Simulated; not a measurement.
Reactions of C3H5FO, SMILES `COC=CF`.

Computed with an electronic-structure code on PBE0-D4/def2-TZVP structures; ΔE is electronic, products minus reactants. CCSD(T)/CBS adds triple-zeta CCSD(T) − MP2 to the extrapolated MP2 energy (def2 sets, frozen cores). This one scheme is used for every species. Double bonds are as drawn, so ΔE can hold a change between cis and trans. Functionals use def2-TZVPP. B3LYP here is the variant with VWN-RPA as its local correlation; programs differ in this. def2 core potentials past Kr. For Br, I outer-core shells are correlated without core-valence functions, which leaves a few kJ/mol of doubt a bond. Scalar relativity is left out up to krypton. One conformer a species, not always the lowest.

| reaction | B3LYP-D4 (kJ/mol) | ωB97X-V (kJ/mol) | CCSD(T)/CBS(def2) (kJ/mol) |
| --- | --- | --- | --- |
| `CO/C=C/F` + HI → `F/C=C\I` + CH₃OH | -12 | -9 | -22 |
| `CO/C=C/F` + H₂O → `CO/C=C/O` + H–F | -3 | -2 | -7 |
| `CO/C=C/F` + H₂S → `F/C=C\S` + CH₃OH | -22 | -19 | -27 |
| `CO/C=C/F` + `O[Si](O)([SiH3])Br` → `CO[Si](O)([SiH3])Br` + `O/C=C\F` | -3 | -1 | -2 |
| `CO/C=C/F` + `CC(=N)Cl` → `C/N=C(/C)Cl` + `O/C=C\F` | -34 | -31 | -37 |
| `CO/C=C/F` + NH₃ → `CO/C=C/N` + H–F | -21 | -20 | -30 |

Largest T1 diagnostic: 0.013, for `O/C=C\F`.

Wall times of runs on species here: PBE0-D4/def2-TZVP vibrational analysis (12 runs), 0.8 s to 3.1 min each. They ran on 2 to 4 threads of various AMD EPYC, Arm Neoverse and Intel Xeon processors (where recorded). Some shared hosts; development build.
